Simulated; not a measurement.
Consider the formal exchange of groups at a C–Ga bond: `CB[CH2][GaH2]` + `BO` → `CBCBO` + `[GaH3]`.

Calculated with an electronic-structure code (gas phase, PBE0-D4/def2-TZVP geometries, no zero-point term in ΔE). CBS: MP2 limit from def2 TZ/QZ plus the TZ coupled-cluster correction, frozen cores. This one scheme is used for every species. DFT in def2-TZVPP. For Ga outer-core shells are correlated without core-valence functions, which leaves a few kJ/mol of doubt a bond. Scalar relativity is left out up to krypton. One conformer a species, not always the lowest.

| level | ΔE (kcal/mol) | difference from CCSD(T)/CBS |
| --- | --- | --- |
| PBE-D4 | 0.2 | -1.9 |
| PBE0-D4 | -0.1 | -2.2 |
| ωB97M-V | -0.3 | -2.4 |
| B2PLYP | 0.9 | -1.2 |
| r2SCAN | -0.4 | -2.5 |
| PBE0 | -0.4 | -2.5 |
| HF/def2-TZVPP | -0.9 | -3.0 |
| MP2/def2-TZVPP | 2.6 | 0.5 |
| SCS-MP2/def2-TZVPP | 2.2 | 0.1 |
| CCSD(T)/def2-TZVPP | 1.6 | -0.5 |
| HF/def2-QZVPP | -1.2 | -3.3 |
| MP2/def2-QZVPP | 2.8 | 0.7 |
| SCS-MP2/def2-QZVPP | 2.3 | 0.2 |
| HF/CBS(def2) | -1.2 | -3.3 |
| MP2/CBS(def2) | 3.1 | 1.0 |
| CCSD/CBS(def2) | 1.7 | -0.4 |
| CCSD(T)/CBS | 2.1 | 0 |

Largest T1 diagnostic among the species: 0.014.

In def2-TZVPP, CCSD(T) changes the Hartree–Fock value by +2.5 kcal/mol (the triples alone add +0.4 kcal/mol) and MP2 changes it by +3.5 kcal/mol.

CCSD(T)/CBS has its own doubt, a few kJ/mol and more with outer-core shells, so smaller differences from it don't rank the levels.

Wall-clock times of runs on species here (4 to 13 atoms): PBE-D4/def2-TZVPP single point (4 runs), 0.75 to 2.7 s each on 2 to 4 threads; wB97M-V/def2-TZVPP single point (4 runs), 2.7 to 13 s each on 2 to 4 threads; MP2/def2-QZVPP single point (2 runs), 26 s each on 4 threads; CCSD(T)/def2-TZVPP single point (4 runs), 2.5 s to 3 min each on 2 to 4 threads. The processor was Arm Neoverse V1 (where recorded). Some hosts were shared with other jobs. The program was a development build.
